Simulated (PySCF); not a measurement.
Species: trimethyl phosphate, C₃H₉O₄P.
Z-matrix (Å and degrees, PBE0-D3(BJ)/def2-SVP geometry), rows numbered from 1:
```
C 
O   1  1.4182
P   2  1.6003  1  119.21
O   3  1.4785  2  116.04  1   -43.37
O   3  1.5998  2  102.07  1  -170.91
C   5  1.4176  3  119.51  2    81.67
O   3  1.5993  2  102.13  1    83.93
C   7  1.4179  3  119.41  2  -171.45
H   1  1.1015  2  110.44  3   -80.38
H   1  1.1010  2  110.75  3    40.96
H   1  1.0976  2  107.40  3   160.63
H   6  1.1014  5  110.43  3   -80.15
H   6  1.0977  5  107.39  3   160.88
H   6  1.1010  5  110.82  3    41.27
H   8  1.1010  7  110.79  3    40.21
H   8  1.0977  7  107.43  3   159.85
H   8  1.1015  7  110.42  3   -81.15
```

Level of theory: TDDFT CAM-B3LYP/def2-SVPD, vertical, gas phase, core orbitals frozen in the response (PySCF 2.14.0, density-fitted response routines).

Frontier orbitals with the atoms that hold most of them (Löwdin shares over 4%, at most four atoms; ? is withheld):

```csv
orbital,ε (eV),atoms
LUMO+2,1.73,"C1 20%, H11 12%, H9 11%, O2 7%"
LUMO+1,1.72,"C8 16%, C6 14%, H16 10%, H12 10%"
LUMO,1.11,?
HOMO,-9.98,"O4 53%, O5 18%, O7 13%, P3 5%"
HOMO-1,-9.99,"O4 54%, O2 20%, O7 8%, P3 5%"
HOMO-2,-10.59,"O2 21%, O7 21%, O5 19%, C1 6%"
HOMO-3,-10.90,"O5 21%, O7 18%, O4 13%, C8 9%"
```

Give the leading atoms of the LUMO.

C6 (bonded to O and 3 H) 13%; C1 (bonded to O and 3 H) 13%; C8 (bonded to O and 3 H) 12%; P3 (bonded to 4 O) 10%. By element: carbon 38%, phosphorus 10%.

The HOMO–LUMO gap is 11.09 eV. Where does the response calculation put the lowest singlet, and from which orbitals?

S1 is at 8.11 eV (f = 0.041), 2.98 eV below the gap, made of HOMO→LUMO (78%). Without the coupling terms of the response equations the lowest excitation would equal the gap.

Next come S2 at 8.12 eV (f 0.042), HOMO-1→LUMO (78%); S3 at 8.62 eV (f 0.0006), HOMO-2→LUMO (67%); S4 at 8.86 eV (f 0.0060), HOMO-4→LUMO (55%); S5 at 8.86 eV (f 0.0058), HOMO-3→LUMO (55%).

Orbitals of the list HOMO-3 to LUMO+2 that lie within 0.01 eV of each other are written together with a slash and their weights summed (≥ marks a lower bound); for degenerate orbitals outside that list single weights are arbitrary.

Löwdin shares depend on the basis, the more so with diffuse functions.

One conformer stands for the species.

Cost: the TDDFT CAM-B3LYP/def2-SVPD run behind this (17 atoms in its input) needed 1.8 min on one thread (processor not recorded).
